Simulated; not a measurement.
PBE against PBE0 for [InI2]+. Each level is taken at its own relaxed geometries (where no basis is named, def2-TZVP with def2 ECPs; DFT functionals carry a dispersion term only where D3 is named).

The structure compared is the lowest at PBE0 among those that both levels reach and that pass the checks made (modes over 15 cm⁻¹, clear bonding, no singlet with degenerate open orbitals and, where defined, T1 under 0.022 for singlets or 0.03 for open shells and <S²> within 0.1 of the pure value). Its geometry at PBE0:

```xyz
3

In     0.0003    -0.0001    -0.0001
I     -0.1687     1.9984    -1.5614
I      0.1685    -1.9984     1.5615
```
Charge +1, spin multiplicity 1.

```
quantity                                                PBE  r2SCAN  B3LYP (VWN5)   PBE0  PBE − PBE0
----------------------------------------------------  -----  ------  ------------  -----  ----------
mean I–In bond of the singlet (Å)                     2.567   2.542         2.571  2.542      +0.025
highest mode of the singlet (cm⁻¹)                      288     302           288    303         -15
harmonic zero-point energy of the singlet (kcal/mol)   0.78    0.82          0.78   0.82       -0.04
```

Singlets are unrestricted at PBE, r2SCAN, B3LYP (VWN5), PBE0. Only some starts were tried; other isomers or loose complexes may lie lower. Multiplicity 3 is left out (borderline bonding at PBE0). Modes are matched by rank, not by symmetry. 

PBE0 is itself an approximate functional, so these are differences between two approximations. Differences are taken before rounding.
Spin–orbit coupling is left out, which matters for heavy atoms.
Bonds are judged by distance (1.2 times the sum of covalent radii, 1.32 for bridging hydrogen, 1.5 where pieces are held stiffly; atoms across a flat four-ring of two O, N, S or halogen bridges, and doubly bridged s-block atoms, are not joined).
